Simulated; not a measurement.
Consider the ligand exchange at the Si–N bond: `N[SiH](F)/N=C/F` + HCl → `F/C=N/[SiH](F)Cl` + NH₃.

Gas-phase electronic energies from the program, PBE0-D4/def2-TZVP geometries. CBS: MP2 limit from def2 TZ/QZ plus the TZ coupled-cluster correction, frozen cores. This one scheme is used for every species. Double bonds are as drawn, so ΔE can hold a change between cis and trans. DFT in def2-TZVPP. One conformer a species, not always the lowest.

```csv
level,ΔE (kcal/mol)
ωB97M-V,-7.6
PBE,-8.7
HF/CBS(def2),-7.1
CCSD/CBS(def2),-7.3
```

Q: What does CCSD(T)/CBS give? (Estimate.)

A: The calculation gave: -7.6 kcal/mol. The listed levels differ from it by 0.0, -1.1, 0.5, 0.3 kcal/mol.

Largest T1 diagnostic among the species: 0.013.

Leaving LDA and LC-ωPBE aside and taking each functional with its dispersion term where it has one, the values, not all of them listed here, spread over 2.4 kcal/mol, from revPBE-D4 to CAM-B3LYP-D4. LDA lies +2.3 kcal/mol from PBE without D4. From BLYP to BHLYP (50 % exact exchange), in def2-TZVPP and without D4, ΔE moves by +0.9 kcal/mol. At CCSD(T), def2-SVP lies +0.9 kcal/mol from the extrapolated value and def2-TZVPP +0.6 kcal/mol.

CCSD(T)/CBS has its own doubt, a few kJ/mol and more with outer-core shells, so smaller differences from it don't rank the levels.

Wall-clock times of runs on species here (2 to 10 atoms): revPBE-D4/def2-TZVPP single point (4 runs), 0.2 to 2 s each; PBE0-D4/def2-TZVP vibrational analysis (4 runs), 1.5 s to 2.3 min each. They ran on 2 to 4 threads of various AMD EPYC, Arm Neoverse and Intel Xeon processors (where recorded). Some hosts were shared, so the times are rough. The program was a development build.
